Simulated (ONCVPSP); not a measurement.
**Configuration tests for Pa (ONCV)**

```json
{"Element": "protactinium (Pa)", "Generator": "ONCVPSP 4.0.1", "Type": "optimised norm-conserving Vanderbilt (ONCV)", "Functional": "PW91", "Relativity": "scalar-relativistic", "Frozen core": "[Xe] 4f14 5d10", "Valence charge": "13", "Reference configuration": "5f2 6s2 6p6 6d1 7s2", "Partial waves": "6s+7s: rc 2.75 bohr, ncon 4, nbas 8, qcut 3.6 1/bohr, 2 projectors; 6p: rc 1.95 bohr, ncon 4, nbas 9, qcut 4.2 1/bohr, 2 projectors, debl 2 Ha; 6d: rc 3.85 bohr, ncon 4, nbas 8, qcut 4.9 1/bohr, 2 projectors, debl 1.5 Ha; 5f: rc 1.60 bohr, ncon 3, nbas 8, qcut 11.3 1/bohr, 3 projectors, debl 1 Ha", "Local potential": "polynomial inside 1.25 bohr (lpopt 3, dvloc0 6 Ha)", "Core correction": "polynomial model core, fcfact 0.75"}
```

Energies are relative to the spin-unpolarised reference configuration 5f2 6s2 6p6 6d1 7s2; without spin polarisation the order of configurations can differ from experiment. Not all tests gave a result: 1 of 4 tests not solved or not reliable.

```json
{"valence configuration": "5f2 6s2 6p6 6d1 7s1", "charge": "+1", "ΔE all-electron (eV)": "6.635", "error AE − PS (meV)": "-4.9"}
{"valence configuration": "5f2 6s2 6p6 6d1 7s0", "charge": "+2", "ΔE all-electron (eV)": "18.494", "error AE − PS (meV)": "-17"}
{"valence configuration": "5f2 6s2 6p6 6d1 7s0 7p2", "charge": "0", "ΔE all-electron (eV)": "6.402", "error AE − PS (meV)": "-9.4"}
```

Levels in the configuration 5f2 6s2 6p6 6d1 7s1:

```json
{"level": "5f", "all-electron (eV)": "-8.308", "pseudo (eV)": "-8.324"}
{"level": "6s", "all-electron (eV)": "-51.709", "pseudo (eV)": "-51.733"}
{"level": "6p", "all-electron (eV)": "-28.407", "pseudo (eV)": "-28.402"}
{"level": "6d", "all-electron (eV)": "-7.861", "pseudo (eV)": "-7.854"}
{"level": "7s", "all-electron (eV)": "-9.167", "pseudo (eV)": "-9.170"}
```

Note: no bound ghost flagged; GHOST(+) flagged for s at 18.2 eV, p at 133.9 eV.

Time and hardware: the ONCVPSP run behind this took 8 s of wall time on one thread (processor not recorded).
